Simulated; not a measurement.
Ta2+, configuration [Xe] 4f14 5d3 (the NIST ground configuration). Method: Dirac Kohn-Sham, BLYP, spin-unpolarised, spherical densities, point nucleus; open shells fill j = l - 1/2 first; computed with a radial shooting solver on a logarithmic mesh with Libxc functionals.

Spin-orbit splittings of the eigenvalues, e(l+1/2) - e(l-1/2), with zeta = 2 splitting/(2l+1) and mean radii in bohr:

shell  occ.  splitting (eV)  zeta (eV)  <r> j=l-1/2  <r> j=l+1/2
2p        6            1271      847.2      0.06486      0.07271
3p        6           273.5      182.4       0.1942       0.2088
3d       10           59.58      23.83       0.1829       0.1874
4p        6           63.03      42.02       0.4644       0.4976
4d       10           11.58      4.631       0.5165       0.5280
4f       14           1.983     0.5664       0.6341       0.6450
5p        6           8.762      5.841        1.220        1.326
5d        3          0.6829     0.2732        1.976        2.038
6p        0          0.9749     0.6500        3.466        3.698

Run time: the calculation behind this took 0.26 s on one thread (processor not recorded).
